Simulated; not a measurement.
Species: neutral dysprosium. Configuration: [Xe] 4f10 6s2 (the NIST ground configuration). All-electron calculation, Dirac Kohn-Sham, PBE, spin-unpolarised, spherical densities, finite nucleus; open shells fill j = l - 1/2 first; Fermi nuclear charge, rms radius 5.2218 fm. Program: a radial shooting solver on a logarithmic mesh with Libxc functionals.

Spin-orbit splittings of the eigenvalues, e(l+1/2) - e(l-1/2), with zeta = 2 splitting/(2l+1) and mean radii in bohr:

| shell | occ. | splitting (eV) | zeta (eV) | <r> j=l-1/2 | <r> j=l+1/2 |
|---|---|---|---|---|---|
| 2p | 6 | 800.2 | 533.5 | 0.07438 | 0.08143 |
| 3p | 6 | 166.2 | 110.8 | 0.2238 | 0.2371 |
| 3d | 10 | 36.29 | 14.52 | 0.2096 | 0.2138 |
| 4p | 6 | 37.12 | 24.75 | 0.5404 | 0.5710 |
| 4d | 10 | 6.721 | 2.688 | 0.6036 | 0.6145 |
| 4f | 10 | 0.8742 | 0.2498 | 0.8724 | 0.8959 |
| 5p | 6 | 4.672 | 3.115 | 1.474 | 1.582 |

Time and hardware: the run behind this took 0.18 s on one thread (processor not recorded).
